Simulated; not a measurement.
Program: an electronic-structure code.

input.yaml

```yaml
crystal:
  periodic: [false, false, false]
  atoms:
    - { symbol: Al, position_ang: [0.421446, -0.311351, 0.8376] }
    - { symbol: "N", position_ang: [1.968771, -1.117684, 1.09983] }
    - { symbol: "N", position_ang: [-0.173919, 0.179927, -0.753572] }
    - { symbol: C, position_ang: [-1.421107, 0.836721, -1.071636] }
    - { symbol: H, position_ang: [0.390193, 0.00562, -1.579301] }
    - { symbol: Cl, position_ang: [-0.792621, 0.105644, 2.511773] }
    - { symbol: H, position_ang: [2.638136, -1.378973, 0.386183] }
    - { symbol: H, position_ang: [2.308572, -1.390559, 2.014596] }
    - { symbol: H, position_ang: [-2.002689, 1.005229, -0.151525] }
    - { symbol: H, position_ang: [-1.276996, 1.826583, -1.544798] }
    - { symbol: H, position_ang: [-2.059886, 0.238945, -1.74925] }
basis:
  gaussian: { orbitals: def2-SVP }
hamiltonian:
  xc: pbe0
  dispersion: d4
neb:
  order_check: false
  images: 6
  f_tol: 0.03
  max_iterations: 8
  climbing: false
  final_atoms:
    - { symbol: Al, position_ang: [-0.05347868, -0.20021838, 1.11238405] }
    - { symbol: "N", position_ang: [1.73495823, -0.90612951, 0.56461278] }
    - { symbol: "N", position_ang: [-0.53019078, 0.32175548, -0.40066609] }
    - { symbol: C, position_ang: [-1.52485312, 0.93733942, -1.19931862] }
    - { symbol: H, position_ang: [1.57129267, -0.6308726, -0.41747295] }
    - { symbol: Cl, position_ang: [-0.20568118, -0.54982648, 3.19461095] }
    - { symbol: H, position_ang: [1.89221541, -1.91312834, 0.62109965] }
    - { symbol: H, position_ang: [2.56919872, -0.43846154, 0.92080615] }
    - { symbol: H, position_ang: [-2.47614198, 1.1887361, -0.68342667] }
    - { symbol: H, position_ang: [-1.16591596, 1.88985511, -1.64733762] }
    - { symbol: H, position_ang: [-1.81150334, 0.30105274, -2.06539164] }
  initial_path:
    images:
      - { positions_ang: [[0.421446, -0.311351, 0.8376], [1.968771, -1.117684, 1.09983], [-0.173919, 0.179927, -0.753572], [-1.421107, 0.836721, -1.071636], [0.390193, 0.00562, -1.579301], [-0.792621, 0.105644, 2.511773], [2.638136, -1.378973, 0.386183], [2.308572, -1.390559, 2.014596], [-2.002689, 1.005229, -0.151525], [-1.276996, 1.826583, -1.544798], [-2.059886, 0.238945, -1.74925]] }
      - { positions_ang: [[0.25023798, -0.2561994, 1.01545774], [1.89288643, -1.06601389, 0.94675796], [-0.25379836, 0.18681429, -0.59900496], [-1.37794524, 0.82812706, -1.11728172], [0.49884751, -0.09701638, -1.18816085], [-0.71224721, 0.02809424, 2.7815467], [2.40852083, -1.52452704, 0.34926089], [2.38391777, -1.11696449, 1.5779268], [-2.09647999, 0.954746, -0.38328682], [-1.1857414, 1.82925719, -1.518334], [-1.80829833, 0.23378443, -1.86498173]] }
      - { positions_ang: [[0.07902996, -0.2010478, 1.19331549], [1.81700187, -1.01434379, 0.79368591], [-0.33367772, 0.19370158, -0.44443793], [-1.33478349, 0.81953311, -1.16292744], [0.60750201, -0.19965275, -0.7970207], [-0.63187342, -0.04945552, 3.05132039], [2.17890567, -1.67008108, 0.31233879], [2.45926355, -0.84336998, 1.1412576], [-2.19027099, 0.904263, -0.61504864], [-1.09448679, 1.83193138, -1.49187001], [-1.55671066, 0.22862386, -1.98071346]] }
      - { positions_ang: [[-0.09217805, -0.1458962, 1.37117323], [1.7411173, -0.96267368, 0.64061387], [-0.41355708, 0.20058887, -0.28987089], [-1.29162173, 0.81093917, -1.20857316], [0.71615652, -0.30228913, -0.40588054], [-0.55149963, -0.12700528, 3.32109409], [1.9492905, -1.81563513, 0.27541668], [2.53460932, -0.56977547, 0.7045884], [-2.28406198, 0.85378, -0.84681046], [-1.00323219, 1.83460557, -1.46540601], [-1.30512298, 0.22346328, -2.0964452]] }
      - { positions_ang: [[-0.16002444, -0.13002011, 1.41042809], [1.70771548, -0.93245161, 0.56415427], [-0.46445304, 0.22085008, -0.23945576], [-1.30644261, 0.82531323, -1.22681354], [0.88488504, -0.39321664, -0.23990511], [-0.46765108, -0.22064392, 3.41864237], [1.84273042, -1.89194303, 0.3089762], [2.57184171, -0.43376155, 0.54833271], [-2.35169812, 0.8799953, -0.92279642], [-0.98736361, 1.84364444, -1.48005453], [-1.26963975, 0.23233582, -2.14160829]] }
      - { positions_ang: [[-0.12450918, -0.15341953, 1.31108008], [1.7167964, -0.92367758, 0.56430711], [-0.48636562, 0.25448521, -0.29319254], [-1.37924611, 0.86265529, -1.21764856], [1.11368759, -0.4724353, -0.29909439], [-0.38032778, -0.33037144, 3.34396523], [1.85922541, -1.8990048, 0.41301735], [2.57096072, -0.43532821, 0.67249052], [-2.39317941, 0.9829089, -0.8430065], [-1.04688106, 1.859048, -1.53581556], [-1.45026094, 0.25524146, -2.11620274]] }
      - { positions_ang: [[-0.08899393, -0.17681895, 1.21173207], [1.72587732, -0.91490355, 0.56445994], [-0.5082782, 0.28812035, -0.34692932], [-1.45204962, 0.89999736, -1.20848359], [1.34249013, -0.55165395, -0.35828367], [-0.29300448, -0.44009896, 3.26928809], [1.87572041, -1.90606657, 0.5170585], [2.57007972, -0.43689487, 0.79664834], [-2.43466069, 1.0858225, -0.76321658], [-1.10639851, 1.87445156, -1.59157659], [-1.63088214, 0.2781471, -2.09079719]] }
      - { positions_ang: [[-0.05347868, -0.20021838, 1.11238405], [1.73495823, -0.90612951, 0.56461278], [-0.53019078, 0.32175548, -0.40066609], [-1.52485312, 0.93733942, -1.19931862], [1.57129267, -0.6308726, -0.41747295], [-0.20568118, -0.54982648, 3.19461095], [1.89221541, -1.91312834, 0.62109965], [2.56919872, -0.43846154, 0.92080615], [-2.47614198, 1.1887361, -0.68342667], [-1.16591596, 1.88985511, -1.64733762], [-1.81150334, 0.30105274, -2.06539164]] }
  spring: -5.0
```

Launched with:

```bash
$ dft run input.yaml --threads 2 --pin off --max-ram 3072MiB --backend cpu --events-out ev --progress --plain --runs-dir out
```

**Question.** What happens when this is run?

**Answer.** The input was rejected before any iteration.

```
Error: invalid value for `neb.spring`: must be finite and > 0; got -5 eV/Å²
```

The PBE0-D4/def2-SVP path search behind this (11 atoms in its input) lasted 0.03 s of wall time on 2 threads of Intel Xeon 6975P-C (Granite Rapids). The host was shared, and the program was a development build.
